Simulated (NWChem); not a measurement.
System: GaH$_{5}$S; SMILES of its parts S.[GaH3]

NWChem input:

```
start job
memory heap 200 mb stack 900 mb global 1100 mb
geometry units angstroms noautosym nocenter noautoz
  Ga     0.001444    -0.994387    -0.000168
  H      1.382750    -1.150782     0.750863
  H     -1.348941    -1.149151     0.805219
  H     -0.029832    -1.124062    -1.577902
  S      0.007515     1.683226     0.062811
  H      0.982815     1.882937    -0.847997
  H     -0.978479     1.889474    -0.834933
end
basis spherical
  Ga library def2-svp
  H library def2-svp
  S library def2-svp
end
dft
  xc b3lyp
  iterations 150
end
property
  efieldgrad
end
task dft property
```

Output (shortened):

```
             Northwest Computational Chemistry Package (NWChem) 7.3.0
             --------------------------------------------------------

                             Geometry "geometry" -> ""
                             -------------------------

 Output coordinates in angstroms (scale by  1.889725989 to convert to a.u.)

  No.       Tag          Charge          X              Y              Z
 ---- ---------------- ---------- -------------- -------------- --------------
    1 Ga                  31.0000     0.00144400    -0.99438700    -0.00016800
    2 H                    1.0000     1.38275000    -1.15078200     0.75086300
    3 H                    1.0000    -1.34894100    -1.14915100     0.80521900
    4 H                    1.0000    -0.02983200    -1.12406200    -1.57790200
    5 S                   16.0000     0.00751500     1.68322600     0.06281100
    6 H                    1.0000     0.98281500     1.88293700    -0.84799700
    7 H                    1.0000    -0.97847900     1.88947400    -0.83493300

 Effective nuclear repulsion energy (a.u.)     161.6559206223

                              NWChem Property Module
                              ----------------------

  itol2e modified to match energy
  convergence criterion.

                                 NWChem DFT Module
                                 -----------------

 Summary of "ao basis" -> "ao basis" (spherical)
 ------------------------------------------------------------------------------
       Tag                 Description            Shells   Functions and Types
 ---------------- ------------------------------  ------  ---------------------
 Ga                         def2-svp                12       32   5s4p3d
 H                          def2-svp                 3        5   2s1p
 S                          def2-svp                 8       18   4s3p1d

  itol2e modified to match energy
  convergence criterion.

            General Information
            -------------------
          SCF calculation type: DFT
          Wavefunction type:  closed shell.
          No. of atoms     :     7
          No. of electrons :    52
           Alpha electrons :    26
            Beta electrons :    26
          Charge           :     0
          Spin multiplicity:     1
          Use of symmetry is: off; symmetry adaption is: off
          Maximum number of iterations: 150
          AO basis - number of functions:    75
                     number of shells:    35
          Convergence on energy requested:  1.00D-07
          Convergence on density requested:  1.00D-05
          Convergence on gradient requested:  5.00D-04

              XC Information
              --------------
                         B3LYP Method XC Potential
                     Hartree-Fock (Exact) Exchange  0.200
                        Slater Exchange Functional  0.800 local
                    Becke 1988 Exchange Functional  0.720 non-local
              Lee-Yang-Parr Correlation Functional  0.810
                  VWN I RPA Correlation Functional  0.190 local

             Grid Information
             ----------------
          Grid used for XC integration:  fine
          Radial quadrature: Mura-Knowles
          Angular quadrature: Lebedev.
          Tag              B.-S. Rad. Rad. Pts. Rad. Cut. Ang. Pts.
          ---              ---------- --------- --------- ---------
          Ga                  1.30      140          10.0       974
          H                   0.35       60          11.0       590
          S                   1.00      123          10.0       770
          Grid pruning is: on
          Number of quadrature shells:   563
          Spatial weights used:  Erf1

      Superposition of Atomic Density Guess
      -------------------------------------

 Sum of atomic energies:       -2322.81957455

      Non-variational initial energy
      ------------------------------

 Total energy =   -2323.228683
 1-e energy   =   -3558.522590
 2-e energy   =    1073.637986
 HOMO         =      -0.335277
 LUMO         =       0.040766

[...]

          -----------------------
          Electric field gradient
          -----------------------

 1 a.u. = 0.324123 10**(16) esu/cm**3  ( or statvolts/cm**2 ) = 0.97174 10**(22) v/m**2

 ------------------------------------------------------------
   Atom      X         Y         Z
 ------------------------------------------------------------
    1 Ga   0.00273  -1.87912  -0.00032
 ------------------------------------------------------------

 Electric field gradient in molecular frame (a.u.)
         XX             YY             ZZ             XY             XZ             YZ
 ------------------------------------------------------------------------------------------
        1.327978      -2.612504       1.284525      -0.003551      -0.001537      -0.046433

 Principal components (a.u.) and orientation
 of principal axis w.r.t. absolute frame                      Asymmetry parameter eta
 --------------------------------------------------------------------------------------
       -2.613060       1.328034       1.285027                       0.016459

        0.000906       0.999395       0.034782
        0.999929      -0.000491      -0.011937
        0.011913      -0.034791       0.999324

 ------------------------------------------------------------
   Atom      X         Y         Z
 ------------------------------------------------------------
    2 H    2.61302  -2.17466   1.41893
 ------------------------------------------------------------

 Electric field gradient in molecular frame (a.u.)
         XX             YY             ZZ             XY             XZ             YZ
 ------------------------------------------------------------------------------------------
       -0.076539       0.053728       0.022811       0.014083      -0.076267       0.007909

 Principal components (a.u.) and orientation
 of principal axis w.r.t. absolute frame                      Asymmetry parameter eta
 --------------------------------------------------------------------------------------
       -0.119388       0.064160       0.055228                       0.074819

        0.875281      -0.474297       0.094481
       -0.092887       0.026852       0.995315
        0.474611       0.879956       0.020553

 ------------------------------------------------------------
   Atom      X         Y         Z
 ------------------------------------------------------------
    3 H   -2.54913  -2.17158   1.52164
 ------------------------------------------------------------

 Electric field gradient in molecular frame (a.u.)
         XX             YY             ZZ             XY             XZ             YZ
 ------------------------------------------------------------------------------------------
       -0.070378       0.053808       0.016570      -0.013632       0.080017       0.008374

 Principal components (a.u.) and orientation
 of principal axis w.r.t. absolute frame                      Asymmetry parameter eta
 --------------------------------------------------------------------------------------
       -0.119446       0.064166       0.055280                       0.074398

        0.855776       0.509078      -0.092122
        0.091945       0.025569       0.995436
       -0.509110       0.860340       0.024926

 ------------------------------------------------------------
   Atom      X         Y         Z
 ------------------------------------------------------------
    4 H   -0.05637  -2.12417  -2.98180
 ------------------------------------------------------------

 Electric field gradient in molecular frame (a.u.)
         XX             YY             ZZ             XY             XZ             YZ
 ------------------------------------------------------------------------------------------
        0.063443       0.053559      -0.117002      -0.000252      -0.003573      -0.012470

 Principal components (a.u.) and orientation
 of principal axis w.r.t. absolute frame                      Asymmetry parameter eta
 --------------------------------------------------------------------------------------
       -0.117979       0.063513       0.054466                       0.076688

        0.019741       0.999805      -0.000830
        0.072518      -0.000603       0.997367
        0.997172      -0.019749      -0.072516

 ------------------------------------------------------------
   Atom      X         Y         Z
 ------------------------------------------------------------
    5 S    0.01420   3.18084   0.11870
 ------------------------------------------------------------

 Electric field gradient in molecular frame (a.u.)
         XX             YY             ZZ             XY             XZ             YZ
 ------------------------------------------------------------------------------------------
       -1.772205       1.854000      -0.081795       0.017521       0.014059       0.787816

 Principal components (a.u.) and orientation
 of principal axis w.r.t. absolute frame                      Asymmetry parameter eta
 --------------------------------------------------------------------------------------
        2.134208      -1.772359      -0.361849                       0.660906

        0.005432       0.999972       0.005230
        0.942203      -0.003365      -0.335026
        0.334999      -0.006747       0.942194

 ------------------------------------------------------------
   Atom      X         Y         Z
 ------------------------------------------------------------
    6 H    1.85725   3.55823  -1.60248
 ------------------------------------------------------------

 Electric field gradient in molecular frame (a.u.)
         XX             YY             ZZ             XY             XZ             YZ
 ------------------------------------------------------------------------------------------
       -0.075951       0.120123      -0.044172      -0.033910       0.159415       0.040717

[...]
```

Level: B3LYP/def2-SVP. Geometry: optimised at B3LYP/6-31G* (spherical d). B3LYP is NWChem's, with the RPA form of VWN correlation. NWChem prints the field gradient with the sign opposite to the second derivative of the potential.
